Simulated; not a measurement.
The californium ion Cf13+ is in [Hg] 5f4 6p1. Method: scalar-relativistic Kohn-Sham, LDA (Slater exchange, Perdew-Wang correlation), spin-polarised, spherical densities, finite nucleus; Fermi nuclear charge, rms radius of each element as measured or else 0.836 A^(1/3) + 0.57 fm; computed with a radial shooting solver on a logarithmic mesh with Libxc functionals. Open shells are filled with parallel spins first. One electron is removed from 6p, 6s, 5f, 5d in turn, with full relaxation. Which removal costs least, and what does each cost?

Answer. 6p 221.97 eV; 5f 230.58 eV; 6s 264.33 eV; 5d 361.88 eV. The 6p electron leaves first.

Cost: 5 timed runs behind this took 0.5 to 0.61 s of wall time each (median 0.59 s), on one thread (processor not recorded).
